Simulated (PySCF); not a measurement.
Dipole response of At⁺ (astatine, charge +1)

[Xe] 4f14 5d10 6s2 6p4, high-spin 3P determinant. All numbers are calculated (PySCF 2.14, a scalar-relativistic core potential, in aug-cc-pVQZ-PP with ECP60MDF (7s7p5d3f2g, 92 functions)). Coupled (time-dependent) response in atomic units; α is the mean over directions.

```csv
method,mean α (bohr³),"α xx, yy, zz",C₆ (like pair),S(−4)
B3LYP,24.18,"23.16, 26.22, 23.16",238.8,106.5
TPSS,24.50,"23.44, 26.63, 23.44",245.1,107.9
```

S(−4) is the Cauchy moment in α(ω) = α(0) + S(−4) ω² + …

Spin-orbit coupling is absent.

α(iu) at B3LYP:

```tsv
u (hartree)	α(iu) (bohr³)
0	24.18
0.0500	23.92
0.100	23.17
0.200	20.69
0.300	17.73
0.500	12.57
0.750	8.452
1.00	6.067
1.50	3.657
2.00	2.509
3.00	1.430
5.00	0.6475
```

A single London oscillator, α(iu) = α/(1 + u²/ω²), gives C₆ = (3/4) ω α². Matching the computed C₆ needs ω = 4 × 238.8 / (3 × 24.18²) = 0.545 hartree.

For an ion, C₆ is the dispersion term alone; charge-induced terms of lower order in 1/R come first.

The components differ because the open shell of this determinant is not spherical; for a pure term their mean is the scalar polarisability.

Energies and moments cover only the electrons outside the core potential. Spin-orbit coupling is strong in this species (close to jj coupling), so the high-spin LS determinant is a model state, not a physical level.
